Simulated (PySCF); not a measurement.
Screening by computed properties: pick the candidate that meets the target.

Species are written as SMILES; each is one conformer at its optimised geometry, gas phase, non-relativistic unless stated. Electronic properties by PySCF.

Dipoles, sizes and rotational constants follow the conformer. The torsions of the flexible species, by atom-mapped SMILES:
- `[CH2:1]=[C:2]([CH3:3])[C:4]1=[CH:5][CH:6]=[C:7]([C:8]#[N:9])[C:10]1=[CH2:11]`: C1–C2–C4–C5 -143°
- `[CH3:1][CH2:2][N:3]([SiH2:4][F:5])[CH:6]1[CH2:7][CH2:8]1`: C1–C2–N3–Si4 -78°, C2–N3–Si4–F5 -162°, C2–N3–C6–C7 72°
- `[CH2:1]=[CH:2]/[C:3](=[CH:4]/[CH:5]=[CH:6]\[Cl:7])[N:8]([CH3:9])[CH3:10]`: C1–C2–C3–C4 150°, C3–C4–C5–C6 176°, C2–C3–N8–C9 149°
- `[CH:1]#[C:2][C:3]1=[C:4]([CH2:5][Cl:6])[C:7](=[O:8])[O:9][C:10]1=[O:11]`: C3–C4–C5–Cl6 -79°
- `[CH:1]#[C:2][Si@H:3]1[SiH2:4][Si@H:5]([O:6][CH3:7])[SiH2:8]1`: Si4–Si5–O6–C7 71°

Question: Wanted: HOMO–LUMO gap between 4.4 eV and 7 eV (PBE0/pcSseg-1) and dipole moment above 4.9 D (PBE0/pcSseg-1), at GFN2-xTB geometries. Which candidate meets both?
A. `Cn1nc(C#N)c2ccccc21`
B. `C=C(C)C1=CC=C(C#N)C1=C`
C. `CCN([SiH2]F)C1CC1`
D. `C#CC1=C(CCl)C(=O)OC1=O`
E. `CC(C)=C(C)C#N`
F. `C=C/C(=C/C=C\Cl)N(C)C`

Answer: A. Computed values:
```csv
species,HOMO–LUMO gap,dipole moment
C=C(C)C1=CC=C(C#N)C1=C,3.72 eV,4.97 D
C=C/C(=C/C=C\Cl)N(C)C,4.17 eV,3.40 D
C#CC1=C(CCl)C(=O)OC1=O,4.72 eV,4.55 D
Cn1nc(C#N)c2ccccc21,5.30 eV,6.55 D
CC(C)=C(C)C#N,6.28 eV,4.77 D
CCN([SiH2]F)C1CC1,7.28 eV,2.22 D
```

Question: Wanted: smallest rotational constant below 1 GHz (GFN2-xTB) and HOMO energy below -7 eV (PBE0/pcSseg-1), at GFN2-xTB geometries. Which candidate meets both?
A. `Cn1nc(C#N)c2ccccc21`
B. `C=C/C(=C/C=C\Cl)N(C)C`
C. `C#C[Si@H]1[SiH2][Si@H](OC)[SiH2]1`
D. `CC(C)=C(C)C#N`

Answer: C. Computed values:
| species | smallest rotational constant | HOMO energy |
| --- | --- | --- |
| C=C/C(=C/C=C\Cl)N(C)C | 0.446 GHz | -5.44 eV |
| C#C[Si@H]1[SiH2][Si@H](OC)[SiH2]1 | 0.499 GHz | -7.12 eV |
| Cn1nc(C#N)c2ccccc21 | 0.566 GHz | -6.93 eV |
| CC(C)=C(C)C#N | 1.435 GHz | -7.24 eV |

Run times: 7 timed runs behind this (PBE0/pcSseg-1 NMR shielding; inputs of 14 to 22 atoms) took 37 to 79 s of wall time each (median 54 s), on one thread of various Arm Neoverse and Intel Xeon processors (where recorded). Some hosts were shared, so the times are rough.
